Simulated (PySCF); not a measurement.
Electron correlation in Pd²⁺ (palladium, charge +2)

[Kr] 4d8, high-spin 3F determinant. Computed with PySCF 2.14 in aug-cc-pwCVTZ-PP with ECP28MDF (8s8p7d4f3g, 122 functions), with a scalar-relativistic core potential. Frozen: 4s2 4p6; 8 electrons correlated.

```
  level  correlation energy (mhartree)
   CCSD                        -230.85
    (T)                          -6.66
CCSD(T)                        -237.51
```

Diagnostics: T1 = 0.00080, D1 = 0.0013, largest double amplitude 0.015.

Cost of the coupled-cluster step: 49 s of wall time on 2 threads of Intel(R) Xeon(R) 6975P-C (shared host), for 8 correlated electrons.

Iterations:

```
CC2 = 0
CCSD nocc = (np.int64(5), np.int64(3)), nmo = (118, 118)
frozen orbitals [[0, 1, 2, 3], [0, 1, 2, 3]]
max_cycle = 100
direct = 0
conv_tol = 1e-08
conv_tol_normt = 1e-06
diis_space = 8
diis_start_cycle = 0
Init t2, MP2 energy = -0.234932551693785
Init E_corr(UCCSD) = -0.234932551693893
cycle = 1  E_corr(UCCSD) = -0.229787441879531  dE = 0.00514510981  norm(t1,t2) = 0.0138011
cycle = 2  E_corr(UCCSD) = -0.230673806158079  dE = -0.000886364279  norm(t1,t2) = 0.00458957
cycle = 3  E_corr(UCCSD) = -0.230819232241874  dE = -0.000145426084  norm(t1,t2) = 0.00228475
cycle = 4  E_corr(UCCSD) = -0.230858351774875  dE = -3.9119533e-05  norm(t1,t2) = 0.000712417
cycle = 5  E_corr(UCCSD) = -0.230843909023008  dE = 1.44427519e-05  norm(t1,t2) = 0.000237805
cycle = 6  E_corr(UCCSD) = -0.230844104906491  dE = -1.95883483e-07  norm(t1,t2) = 7.10023e-05
cycle = 7  E_corr(UCCSD) = -0.230845449203483  dE = -1.34429699e-06  norm(t1,t2) = 1.62521e-05
cycle = 8  E_corr(UCCSD) = -0.23084515023042  dE = 2.98973063e-07  norm(t1,t2) = 4.92761e-06
cycle = 9  E_corr(UCCSD) = -0.230845129006148  dE = 2.12242726e-08  norm(t1,t2) = 8.78415e-07
cycle = 10  E_corr(UCCSD) = -0.230845144856486  dE = -1.5850338e-08  norm(t1,t2) = 1.72104e-07
cycle = 11  E_corr(UCCSD) = -0.230845142836939  dE = 2.0195467e-09  norm(t1,t2) = 4.5701e-08
UCCSD converged
E(UCCSD) = -125.9732968659467  E_corr = -0.2308451428369392
UCCSD(T) correction = -0.00666075761693634
```
